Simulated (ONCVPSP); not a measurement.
# Building the ONCV potential for hydrogen (BLYP, scalar-relativistic).

```
Element                 : H (Z = 1)
Generator               : ONCVPSP 4.0.1
Type                    : optimised norm-conserving Vanderbilt (ONCV)
Functional              : BLYP
Relativity              : scalar-relativistic
Frozen core             : none
Valence charge          : 1
Reference configuration : 1s1
Partial waves           : 1s: rc 0.90 bohr, ncon 4, nbas 7, qcut 6.3 1/bohr, 2 projectors, debl 2.5 Ha; p scattering state at 0.41 Ha: rc 0.70 bohr, ncon 3, nbas 6, qcut 13.2 1/bohr, 1 projector
Local potential         : polynomial inside 0.50 bohr (lpopt 5, dvloc0 0 Ha)
Core correction         : none
```

Does the generator finish with these settings?

Yes, a potential is produced and its reference levels are reproduced.

Estimate the cutoffs (Ha) at which the residual kinetic energy of the hardest occupied pseudo-wave falls to 1 and 0.1 mHa per electron.

20 Ha and 106 Ha.

Does the potential have ghost states?

No bound ghost flagged; no localised positive-energy state flagged.

The ONCVPSP run behind this took 2 s (wall time) on one thread (processor not recorded).
